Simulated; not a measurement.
Saddle point of CH8AlAsO, singlet (CH₅AlO ([CH3][AlH][OH]) + AsH₃ → CH₆AlAsO ([CH3][Al]([OH])[AsH2]) + H₂; bonds formed: Al1–As6, H2–H5; bonds broken: Al1–H2, H5–As6), PBE0-D4/def2-TZVP structure:

```xyz
12
angstrom
Al -0.4635 0.2049 0.2834
H -1.8148 -0.2183 -0.6892
C 0.7877 1.3387 -0.6683
O -0.9202 0.2703 1.9210
H -1.2020 -1.1292 -0.5540
As 0.1284 -2.3950 -0.0944
H 0.4727 2.3857 -0.6509
H 0.8786 1.0314 -1.7132
H 1.7812 1.2846 -0.2144
H -1.6237 0.8085 2.2760
H 0.7726 -1.7327 1.1280
H 1.2030 -1.8488 -1.0243
```

Energies are electronic, without zero-point energy. Barriers and step energies count from the start structure reached by relaxing down the imaginary mode; all methods use the PBE0-D4 structures, on which another method's saddle can fall below an end. Program: an electronic-structure code. Basis: def2-TZVPP, with def2-QZVPP for the basis limit. Cores are frozen in the correlated methods. Filled d shells of the heavier atoms are correlated. The def2 sets are not built for correlating such inner shells, so the correlated values are less sure here. B3LYP uses VWN-RPA correlation. Extrapolation: Hartree–Fock as exp(−7.88 √X), correlation as X^−2.97.

```csv
method,barrier (kJ/mol),step energy (kJ/mol)
SPW92,47.0,-28.8
PBE-D4,?,-35.7
BLYP-D4,?,-30.1
r2SCAN-D4,72.3,-35.8
B97M-V,94.2,-14.7
PBE0-D4,78.7,-35.0
B3LYP-D4,94.0,-29.6
r2SCAN0-D4,82.3,-35.5
BHLYP-D4,110.5,-27.8
CAM-B3LYP-D4,?,-25.6
wB97X-V,105.6,-29.2
wB97M-V,102.7,-29.8
B2PLYP,100.0,-33.0
PBE-QIDH,91.7,-36.9
RPA on PBE,106.5,-28.3
HF,155.4,-22.4
MP2,98.2,-40.3
CCSD,113.0,-30.1
CCSD(T),104.0,-32.7
```

Question: Fill in the withheld barriers. (Judge from chemistry; the value comes from the calculation.)

Answer: By the calculation: PBE-D4 66.8; BLYP-D4 85.7; CAM-B3LYP-D4 103.9 kJ/mol. Each is the energy of the saddle less that of the start structure, by the same method.

For comparison, the barrier by CCSD(T) at an estimated basis limit (MP2 extrapolated from triple and quadruple zeta, plus CCSD(T) − MP2 in triple zeta) is 98.5 kJ/mol.

The T1 diagnostic stays at or below 0.012.

Labels in which every atom is bracketed show which atoms are joined, not bond orders.

For scale, one of the runs: CCSD(T)/def2-TZVPP, 264 basis functions, launched by `dft run in.yaml --threads 8 --pin off --events-out ev --progress --plain --max-ram 19148MiB`. Time: 2.4 min of wall clock on 8 CPU threads of an Arm Neoverse V1; the host was shared. Peak host memory: 6.4 GiB.
